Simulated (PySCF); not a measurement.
# Np⁶⁰⁺: ionisation energy

Np⁶⁰⁺ [Ar] 3d10 4s2 4p3 [4p1/2^2 4p3/2^1, M_J = 3/2] → Np⁶¹⁺ [Ar] 3d10 4s2 4p2 [4p1/2^2, M_J = 0], as a difference of total energies. Computed with PySCF 2.14 in an even-tempered Gaussian basis (16 s from 11 bohr⁻², ratio 2.8; 14 p from 14 bohr⁻², ratio 2.8; 8 d from 24 bohr⁻², ratio 2.8; 4 f from 58 bohr⁻², ratio 3), with the two-component X2C-1e Hamiltonian. Correlated levels: [Ne] frozen; the 78 highest virtual spinors dropped. "Screened" scales the spin-orbit matrix elements by Boettger's factors to mimic the two-electron term; Breit and QED terms are absent.

| method | ionisation energy (eV) |
| --- | --- |
| GHF (spin-free) | 4039.9 |
| GMP2 (spin-free) | 4040.9 |
| GHF (screened spin-orbit) | 3940.4 |
| GMP2 (screened spin-orbit) | 3941.4 |

Breit and QED terms and the two-electron picture change are absent.

The spin-free rows relax to the high-spin LS determinant and lack the spin-orbit shift.

The labels give the starting determinants; with spin-orbit coupling the two ends relaxed to ⟨J²⟩ = 3.75, ⟨L²⟩ = 2.74, ⟨S²⟩ = 1.59 and ⟨J²⟩ = 0.00, ⟨L²⟩ = 1.45, ⟨S²⟩ = 1.45.

For comparison: 3947 ± 10 eV (theoretical estimate listed by NIST; NIST Atomic Spectra Database, ionization energies).
